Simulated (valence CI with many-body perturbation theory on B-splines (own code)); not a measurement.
## Sg⁷²⁺: electric-dipole lines

Computed by configuration interaction combined with many-body perturbation theory (CI+MBPT): six valence electrons over a frozen Dirac-Fock core [Ar] 3d10, a basis of 9 s, 9 p, 8 d, 6 f, 3 g, 1 h functions for each j, with the one-electron correlation potential Σ1 (screened to all orders), the two-electron term Σ2, the three-electron term Σ3, Breit, model QED; selected single and double excitations, second order for the rest, scaled by the run's own slope (own B-spline code, finite nucleus).

No measured spectrum was set against this ion. As an estimate, large intervals hold to a few tenths of a per cent, small ones and those within an open d or f shell to about a per cent. Among the levels kept, up to 700 cm⁻¹ of a level comes from second order outside the variational space, and about a tenth of that is noise between levels of different J, which matters for small intervals.

Lines 101 to 150 of 162 in falling wavelength, among levels below 72.977 Ry, chosen from the strongest by gf and those to the six lowest levels. Wavelengths and rates use the calculated energies. Electric multipoles are in the length gauge with retardation, E1 and E2 with the static RPA response of the core. Weak lines are less certain than strong ones. Lines between different terms over intervals too small for the method are left out, as are lines whose strength nearly cancels. The highest levels of a list are the least certain.

Levels are named by their leading jj configuration (3d3/2^4 stands for four electrons in 3d with j = 3/2), which in mixed levels can hold well under half, so a name can repeat and another be missing. Letters in brackets count levels of one name in rising energy.

```
λ vac (Å)                               Upper                           Lower   A (s⁻¹)  log gf  Branch %
    31.35  (4s^2 4p1/2 4p3/2^2 4d3/2) J=3 [a]      (4s^2 4p1/2^2 4d3/2^2) J=2  2.90e+09   -2.52       1.0
    31.34            (4s^2 4p1/2 4p3/2^3) J=1  (4s^2 4p1/2^2 4p3/2 4d3/2) J=1  8.02e+08   -3.45      15.5
    31.22            (4s^2 4p1/2 4p3/2^3) J=1  (4s^2 4p1/2^2 4p3/2 4d3/2) J=0  8.81e+08   -3.41      17.1
    30.92            (4s^2 4p1/2 4p3/2^3) J=2  (4s^2 4p1/2^2 4p3/2 4d3/2) J=3  1.01e+08   -4.14       0.5
    30.90            (4s^2 4p1/2 4p3/2^3) J=2  (4s^2 4p1/2^2 4p3/2 4d3/2) J=1  2.04e+09   -2.84      10.2
    30.82            (4s^2 4p1/2 4p3/2^3) J=1  (4s^2 4p1/2^2 4p3/2 4d3/2) J=2  1.17e+08   -4.30       2.3
    30.46          (4s^2 4p1/2^2 4d5/2^2) J=2  (4s^2 4p1/2^2 4p3/2 4d5/2) J=1  1.03e+12   -0.15      31.4
    30.39            (4s^2 4p1/2 4p3/2^3) J=2  (4s^2 4p1/2^2 4p3/2 4d3/2) J=2  1.58e+10   -1.96      79.4
    30.35      (4s^2 4p1/2^2 4d3/2 4d5/2) J=3  (4s^2 4p1/2^2 4p3/2 4d3/2) J=3  3.61e+11   -0.46      34.6
    30.23          (4s^2 4p1/2^2 4d5/2^2) J=4  (4s^2 4p1/2^2 4p3/2 4d5/2) J=3  2.77e+12    0.53      79.8
    30.12      (4s^2 4p1/2^2 4d3/2 4d5/2) J=4  (4s^2 4p1/2^2 4p3/2 4d3/2) J=3  3.66e+11   -0.35      82.1
    30.01      (4s^2 4p1/2^2 4p3/2 4d5/2) J=2      (4s^2 4p1/2^2 4p3/2^2) J=2  1.01e+12   -0.17     100.0
    29.96          (4s^2 4p1/2^2 4d5/2^2) J=2  (4s^2 4p1/2^2 4p3/2 4d5/2) J=3  3.84e+11   -0.59      11.7
    29.91  (4s^2 4p1/2 4p3/2^2 4d3/2) J=1 [b]      (4s^2 4p1/2^2 4d3/2^2) J=0  1.51e+10   -2.22       0.0
    29.83      (4s^2 4p1/2^2 4d3/2 4d5/2) J=3  (4s^2 4p1/2^2 4p3/2 4d3/2) J=2  6.16e+11   -0.24      59.0
    29.82      (4s^2 4p1/2^2 4d3/2 4d5/2) J=2  (4s^2 4p1/2^2 4p3/2 4d3/2) J=3  3.14e+10   -1.68       2.3
    29.80      (4s^2 4p1/2^2 4d3/2 4d5/2) J=2  (4s^2 4p1/2^2 4p3/2 4d3/2) J=1  5.72e+11   -0.42      41.2
    29.46      (4s^2 4p1/2^2 4d3/2 4d5/2) J=1  (4s^2 4p1/2^2 4p3/2 4d3/2) J=1  7.38e+11   -0.54      43.8
    29.45          (4s^2 4p1/2^2 4d5/2^2) J=0  (4s^2 4p1/2^2 4p3/2 4d5/2) J=1  3.26e+12   -0.37     100.0
    29.43      (4s^2 4p1/2^2 4p3/2 4d5/2) J=1      (4s^2 4p1/2^2 4p3/2^2) J=0  1.59e+12   -0.21      89.6
    29.35      (4s^2 4p1/2^2 4d3/2 4d5/2) J=1  (4s^2 4p1/2^2 4p3/2 4d3/2) J=0  7.85e+11   -0.52      46.6
    29.32      (4s^2 4p1/2^2 4d3/2 4d5/2) J=2  (4s^2 4p1/2^2 4p3/2 4d3/2) J=2  7.41e+11   -0.32      53.4
    29.22  (4s^2 4p1/2 4p3/2^2 4d3/2) J=3 [b]      (4s^2 4p1/2^2 4d3/2^2) J=2  2.47e+10   -1.65       0.1
    29.06  (4s^2 4p1/2 4p3/2^2 4d3/2) J=2 [c]      (4s^2 4p1/2^2 4d3/2^2) J=2  6.86e+10   -1.36       0.3
    29.00      (4s^2 4p1/2^2 4d3/2 4d5/2) J=1  (4s^2 4p1/2^2 4p3/2 4d3/2) J=2  9.51e+10   -1.44       5.6
    28.88      (4s^2 4p1/2^2 4p3/2 4d5/2) J=3      (4s^2 4p1/2^2 4p3/2^2) J=2  2.81e+12    0.39     100.0
    28.83          (4s^2 4p1/2^2 4d5/2^2) J=2  (4s^2 4p1/2^2 4p3/2 4d5/2) J=2  1.86e+12    0.06      56.7
    28.80  (4s^2 4p1/2 4p3/2^2 4d3/2) J=1 [b]      (4s^2 4p1/2^2 4d3/2^2) J=2  2.04e+09   -3.12       0.0
    28.53          (4s^2 4p1/2^2 4d5/2^2) J=4  (4s^2 4p1/2^2 4p3/2 4d5/2) J=4  6.99e+11   -0.11      20.1
    28.44      (4s^2 4p1/2^2 4p3/2 4f5/2) J=3  (4s^2 4p1/2^2 4p3/2 4d3/2) J=3  8.14e+10   -1.16       4.4
    28.43      (4s^2 4p1/2^2 4p3/2 4d5/2) J=1      (4s^2 4p1/2^2 4p3/2^2) J=2  1.85e+11   -1.17      10.4
    28.03      (4s^2 4p1/2^2 4p3/2 4f5/2) J=2  (4s^2 4p1/2^2 4p3/2 4d3/2) J=3  5.55e+10   -1.49       3.7
    28.01      (4s^2 4p1/2^2 4p3/2 4f5/2) J=2  (4s^2 4p1/2^2 4p3/2 4d3/2) J=1  1.21e+12   -0.15      80.2
    27.99      (4s^2 4p1/2^2 4p3/2 4f5/2) J=3  (4s^2 4p1/2^2 4p3/2 4d3/2) J=2  1.73e+12    0.15      94.4
    27.89      (4s^2 4p1/2^2 4p3/2 4f5/2) J=1  (4s^2 4p1/2^2 4p3/2 4d3/2) J=1  5.60e+11   -0.71      43.0
    27.79      (4s^2 4p1/2^2 4p3/2 4f5/2) J=1  (4s^2 4p1/2^2 4p3/2 4d3/2) J=0  6.48e+11   -0.65      49.8
    27.59      (4s^2 4p1/2^2 4p3/2 4f5/2) J=2  (4s^2 4p1/2^2 4p3/2 4d3/2) J=2  2.09e+11   -0.92      13.8
    27.51      (4s^2 4p1/2^2 4p3/2 4f5/2) J=4  (4s^2 4p1/2^2 4p3/2 4d3/2) J=3  2.76e+12    0.45      99.9
    27.47      (4s^2 4p1/2^2 4p3/2 4f5/2) J=1  (4s^2 4p1/2^2 4p3/2 4d3/2) J=2  7.12e+10   -1.62       5.5
    25.76      (4s^2 4p1/2^2 4p3/2 4f7/2) J=3  (4s^2 4p1/2^2 4p3/2 4d3/2) J=3  3.77e+09   -2.58       0.6
    25.67      (4s^2 4p1/2^2 4p3/2 4f7/2) J=4  (4s^2 4p1/2^2 4p3/2 4d3/2) J=3  2.24e+11   -0.70      33.4
    25.39      (4s^2 4p1/2^2 4p3/2 4f7/2) J=3  (4s^2 4p1/2^2 4p3/2 4d3/2) J=2  8.79e+09   -2.23       1.3
    25.09      (4s^2 4p1/2^2 4p3/2 4f7/2) J=2  (4s^2 4p1/2^2 4p3/2 4d3/2) J=3  4.74e+09   -2.65       0.7
    25.08      (4s^2 4p1/2^2 4p3/2 4f7/2) J=2  (4s^2 4p1/2^2 4p3/2 4d3/2) J=1  7.11e+09   -2.47       1.1
    24.74      (4s^2 4p1/2^2 4p3/2 4f7/2) J=2  (4s^2 4p1/2^2 4p3/2 4d3/2) J=2  2.16e+09   -3.00       0.3
    22.22          (4s^2 4p1/2^2 4d5/2^2) J=4  (4s^2 4p1/2^2 4p3/2 4d3/2) J=3  2.66e+09   -2.75       0.1
    22.07          (4s^2 4p1/2^2 4d5/2^2) J=2  (4s^2 4p1/2^2 4p3/2 4d3/2) J=3  1.81e+09   -3.18       0.1
    22.06          (4s^2 4p1/2^2 4d5/2^2) J=2  (4s^2 4p1/2^2 4p3/2 4d3/2) J=1  1.92e+08   -4.16       0.0
    21.80          (4s^2 4p1/2^2 4d5/2^2) J=2  (4s^2 4p1/2^2 4p3/2 4d3/2) J=2  1.04e+09   -3.43       0.0
    21.52          (4s^2 4p1/2^2 4d5/2^2) J=0  (4s^2 4p1/2^2 4p3/2 4d3/2) J=1  9.15e+08   -4.20       0.0
```

Run time: the calculation behind this needed 17 min of wall time on one thread of Intel Xeon at 2.3 GHz. The host was shared with other jobs.
